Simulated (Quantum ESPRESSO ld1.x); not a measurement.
Species: Po+. Configuration: [Xe] 4f13 5d10 6s1 6p5 (not the ground configuration).

Calculated with ld1.x of Quantum ESPRESSO 7.5: scalar-relativistic Kohn-Sham, LDA (Slater exchange, Perdew-Zunger correlation), spin-polarised, spherical densities, point nucleus; open shells are filled with parallel spins first.

Energy parts (Ry):
| part | energy |
|---|---|
| total | -44347.287 |
| kinetic | 50498.431 |
| electron-nucleus | -110866.218 |
| Hartree | 16799.560 |
| exchange-correlation | -779.060 |

Orbitals (lengths in bohr, moments of r in powers of bohr):
orbital  occ.  eigenvalue (Ry)   <1/r>
1s up       1         -6853.83   105.3
1s down     1         -6853.82   105.3
2s up       1         -1239.18   24.74
2s down     1         -1239.17   24.74
2p up       3         -1057.49   21.53
2p down     3         -1057.49   21.53
3s up       1         -302.839   9.161
3s down     1         -302.768   9.162
3p up       3         -251.140   8.236
3p down     3         -251.068   8.237
3d up       5         -200.004   7.716
3d down     5         -199.946   7.717
4s up       1         -72.2134   3.972
4s down     1         -72.1048   3.971
4p up       3         -55.2167   3.559
4p down     3         -55.1131   3.558
4d up       5         -36.0847   3.211
4d down     5         -35.9841   3.210
4f up       7         -15.1170   2.847
4f down     6         -15.0119   2.845
5s up       1         -14.2380   1.725
5s down     1         -14.1943   1.723
5p up       3         -9.26948   1.488
5p down     3         -9.23127   1.487
5d up       5         -3.71300   1.166
5d down     5         -3.66897   1.169
6s up       1         -2.15235  0.6732
6s down     0         -2.06746  0.6728
6p up       3         -1.15960  0.5226
6p down     2         -1.08477  0.5147

The highest occupied level is 6p down at -14.759 eV. The configuration is held as typed, so some empty levels lie below it. Spin moment in Bohr magnetons: 3. Summed over all electrons, <r^2> = 66.14 bohr^2, which gives a Langevin (diamagnetic) susceptibility term of -52.4 x 10^-6 cm^3/mol. The density falls to 0.001 e/bohr^3 at r = 4.38 bohr.

Cost: the run behind this took 1.9 s of wall time on one thread (processor not recorded).
